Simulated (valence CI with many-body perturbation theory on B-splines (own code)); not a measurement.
## Ts95+: magnetic and hyperfine properties of the levels

Level of theory: valence CI with perturbative core correlation (CI+MBPT): four valence electrons over a frozen Dirac-Fock core [Ar], radial functions for each j: 7 s, 7 p, 8 d, 6 f, 4 g, 1 h, with the one-electron correlation potential Σ1, the two-electron term Σ2, the three-electron term Σ3, Breit, model QED; selected CI, second order for the rest, scaled by the run's own slope (own B-spline code, finite nucleus).

No measured spectrum was set against this ion. As an estimate, large intervals hold to a few tenths of a per cent, small ones and those within an open d or f shell to about a per cent. Excitations out of the core, of the other parity, are not computed and may begin above about 454 eV (a cautious bound); beyond it only levels of the ground parity were kept, without lifetimes. Only levels of the ground parity were solved; by the run's estimate the other parity begins above the list, which can be wrong where configurations are misplaced. The start configuration was taken from a lighter ion of the sequence.

A/g_I is the dipole constant over the nuclear g factor μ/I (μ in nuclear magnetons, uniformly magnetised nucleus), B/Q the quadrupole constant per barn. Both hold the static response of the core; the bare values leave it out. Large factors of s and p1/2 electrons are usually good to 5 to 10 %; those of open d and f shells near neutrality can be off by tens of per cent, and small factors of p3/2, d and f electrons come from cancelling terms and can be off by a factor of two or in sign, in half-filled shells by more. B is blank for J = 1/2, where it vanishes, and for nearly pure S terms. Energies count from the lowest level. Levels with J = 0 are left out.

Levels are named by their leading jj configuration (3d3/2^4 stands for four electrons in 3d with j = 3/2), which in mixed levels can hold well under half, so a name can repeat and another be missing.

| Level | E (eV) | g | A/g_I (MHz) | A/g_I bare | B/Q (MHz/b) | B/Q bare |
| --- | --- | --- | --- | --- | --- | --- |
| (3d3/2^3 3d5/2) J=1 | 600.42 | 1.470 | -91700 | -82800 | 78800 | 77000 |
| (3d3/2^3 3d5/2) J=4 | 615.72 | 1.019 | 337000 | 343000 | -41000 | -46600 |
| (3d3/2^3 3d5/2) J=2 | 628.17 | 1.136 | 225000 | 232000 | 447000 | 445000 |
| (3d3/2^3 3d5/2) J=3 | 632.86 | 1.055 | 304000 | 311000 | 343000 | 339000 |

The calculation behind this took 15 s on one thread of Intel Xeon at 2.3 GHz. The host was shared, so the time is rough.
